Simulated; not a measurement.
Reactions of `[SiH3]C1CCC1`.

Computed with an electronic-structure code on PBE0-D4/def2-TZVP structures; ΔE is electronic, products minus reactants. CCSD(T)/CBS adds triple-zeta CCSD(T) − MP2 to the extrapolated MP2 energy (def2 sets, frozen cores). This one scheme is used for every species. Double bonds are as drawn, so ΔE can hold a change between cis and trans. DFT in def2-TZVPP. B3LYP here is the variant with VWN-RPA as its local correlation; programs differ in this. Elements past krypton have def2 core potentials. For I, Sn outer-core shells are correlated without core-valence functions, which leaves a few kJ/mol of doubt a bond. Each species was taken in one conformer, which may not be the lowest.

```
                                                           reaction  CCSD(T)/CBS(def2) (eV)
`[SiH3]C1CCC1` + `O[Si](O)(F)Cl` → `O[Si](F)(Cl)O[SiH3]` + `C1CCC1`                       ?
                               `[SiH3]C1CCC1` → `C1CCC1` + `[SiH2]`                    2.38
        `[SiH3]C1CCC1` + `OC(F)(F)F` → `FC(F)(F)O[SiH3]` + `C1CCC1`                   -0.94
    `[SiH3]C1CCC1` + `CO[SiH](N)N` → `N[SiH](N)O[SiH3]` + `CC1CCC1`                   -1.83
      `[SiH3]C1CCC1` + `C[SiH](C)I` → `C[SiH]([SiH3])I` + `CC1CCC1`                    0.32
                            `[SiH3]C1CCC1` + NH₃ → `NC1CCC1` + SiH₄                    0.53
       `[SiH3]C1CCC1` + `[OH][SnH3]` → `[SiH3][O][SnH3]` + `C1CCC1`                   -1.17
                                    `[SiH3]C1CCC1` → `C[Si]1(C)CC1`                       ?
                                   `[SiH3]C1CCC1` → `CC/C=C/[SiH3]`                   -0.34
                                   `[SiH3]C1CCC1` → `C/C=C\C[SiH3]`                       ?
```

Task: Fill in the missing values. (An estimate is asked.)

Result: The calculation gave: `[SiH3]C1CCC1` + `O[Si](O)(F)Cl` → `O[Si](F)(Cl)O[SiH3]` + `C1CCC1`: -1.14 eV; `[SiH3]C1CCC1` → `C[Si]1(C)CC1`: -0.73 eV; `[SiH3]C1CCC1` → `C/C=C\C[SiH3]`: -0.33 eV.

Largest T1 diagnostic: 0.014, for `[SiH2]`.

Wall-clock times of runs on species here (3 to 15 atoms): PBE0-D4/def2-TZVPP single point (20 runs), 0.25 to 15 s each on 2 to 4 threads, plus one NVIDIA H100 GPU for 4 of the runs; PBE0-D4/def2-TZVP vibrational analysis (11 runs), 0.9 s to 5.5 min each on 2 to 4 threads. They ran on various AMD EPYC, Arm Neoverse and Intel Xeon processors (where recorded). Some hosts and some GPUs were shared, and the program was a development build.
